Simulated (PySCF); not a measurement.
Predicted microwave data (PBE0/pcSseg-1 in PySCF (dipole) on a GFN2-xTB geometry, gas phase) for one isomer of C5H8O2:

| Quantity | Value |
| --- | --- |
| Rotational constants | A = 5996, B = 1486, C = 1283 MHz |
| Dipole components | \|μa\| = 2.61 D, \|μb\| = 0.76 D, \|μc\| = 0.42 D |
| Inertial defect | -30.54 u·Å² |
| κ | -0.91 |

Task: Which structure is it? (One computed conformer of each.)
A. `[CH3:1][O:2][C@@H:3]1[CH2:4][CH:5]=[CH:6][O:7]1` with C1–O2–C3–C4 -178°
B. `[CH3:1][CH2:2][C@H:3]1[O:4][CH2:5][C:6]1=[O:7]` with C1–C2–C3–O4 -176°
C. `[CH3:1][CH2:2]/[CH:3]=[CH:4]\[C:5](=[O:6])[OH:7]` with C1–C2–C3–C4 115°, C3–C4–C5–O6 178°, C4–C5–O7–H -179°

Result: C. It is CC/C=C\C(=O)O, a near-prolate asymmetric top, point group C1. The candidates at the same level (rigid rotor, commonest isotopes):

| SMILES | A (MHz) | B (MHz) | C (MHz) | μa (D) | μb (D) | μc (D) | Δ (u·Å²) | point group | rotor |
| --- | --- | --- | --- | --- | --- | --- | --- | --- | --- |
| CO[C@@H]1CC=CO1 | 6102 | 2134 | 1757 | 0.02 | 0.17 | 0.58 | -32.04 | C1 | asymmetric top |
| CC[C@H]1OCC1=O | 4131 | 2352 | 1625 | 0.29 | 0.85 | 0.07 | -26.24 | C1 | asymmetric top |
| CC/C=C\C(=O)O | 5996 | 1486 | 1283 | 2.61 | 0.76 | 0.42 | -30.54 | C1 | near-prolate asymmetric top |

`CO[C@@H]1CC=CO1` has B 44 % too high; `CC[C@H]1OCC1=O` has B 58 % too high. No structure here is proved a minimum.

Time and hardware: 3 timed runs behind this (PBE0/pcSseg-1 NMR shielding; inputs of 15 atoms) took 16 to 30 s of wall time each, on one thread (processor not recorded).
